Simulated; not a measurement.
Al(NMe2)3 (C6H18AlN3). Total charge 0; triplet. Geometry r2SCAN-D4/def2-SVP, that of the neutral singlet; atoms count from 1.

```xyz
28

Al   -0.0003    0.0008   -0.0021
N    -1.4387    0.0298   -1.0686
C    -2.7918   -0.1549   -0.5929
C    -1.3776    0.2419   -2.4975
H    -3.4342    0.7226   -0.8199
H    -2.8077   -0.3005    0.4997
H    -3.2839   -1.0374   -1.0554
H    -0.3345    0.3644   -2.8325
H    -1.8088   -0.6124   -3.0619
H    -1.9390    1.1474   -2.8134
N     1.4632    0.9345   -0.4423
C     2.8016    0.5599   -0.0432
C     1.4391    2.1444   -1.2337
H     3.4631    0.3908   -0.9196
H     2.7899   -0.3724    0.5449
H     3.2903    1.3413    0.5779
H     0.4064    2.4121   -1.5116
H     1.8686    3.0084   -0.6828
H     2.0234    2.0445   -2.1736
N    -0.0250   -0.9635    1.5070
C    -0.8156   -2.1615    1.6821
C     0.7441   -0.6298    2.6851
H    -0.1836   -3.0439    1.9194
H    -1.3795   -2.3980    0.7649
H    -1.5498   -2.0644    2.5106
H     1.3244    0.2941    2.5271
H     0.0943   -0.4656    3.5712
H     1.4615   -1.4323    2.9614
```

Single mean-field runs in def2-TZVP are fitted with def2-universal-jkfit. At PBE0-D4/def2-TZVP a singlet of charge 0 lies 4.66 eV below the triplet at the same geometry.

Question: Estimate the Mulliken populations from the PBE0/def2-TZVP orbitals of the program.

Answer: 
```tsv
atom	charge (e)	spin (α − β)
Al1	-0.90	1.39
N2	0.03	0.11
C3	-0.27	-0.06
C4	-0.23	-0.10
H5	0.12	0.02
H6	0.13	0.03
H7	0.11	0.02
H8	0.11	0.04
H9	0.12	0.02
H10	0.11	0.03
N11	0.19	0.37
C12	-0.23	-0.13
C13	-0.23	-0.14
H14	0.13	0.05
H15	0.13	0.04
H16	0.12	0.06
H17	0.13	0.04
H18	0.13	0.05
H19	0.12	0.06
N20	0.02	0.08
C21	-0.27	-0.06
C22	-0.24	-0.09
H23	0.12	0.02
H24	0.13	0.03
H25	0.11	0.02
H26	0.11	0.04
H27	0.12	0.02
H28	0.10	0.03
```
Mulliken values depend strongly on the basis.

Question: Where does the spin sit?

Answer: Summed by element: Al 1.39, N 0.56, C -0.58, H 0.63, of 2 unpaired in all. Largest on single atoms: Al1 1.39, N11 0.37, C13 -0.14.

Question: And the Mayer bond orders between heavy atoms (over 0.3)?

Answer: Al1–N2 0.58 (1.79 Å); Al1–N20 0.61 (1.79 Å); N2–C3 1.01 (1.45 Å); N2–C4 1.02 (1.45 Å); N11–C12 1.04 (1.45 Å); N11–C13 1.04 (1.45 Å); N20–C21 1.01 (1.45 Å); N20–C22 1.02 (1.45 Å).
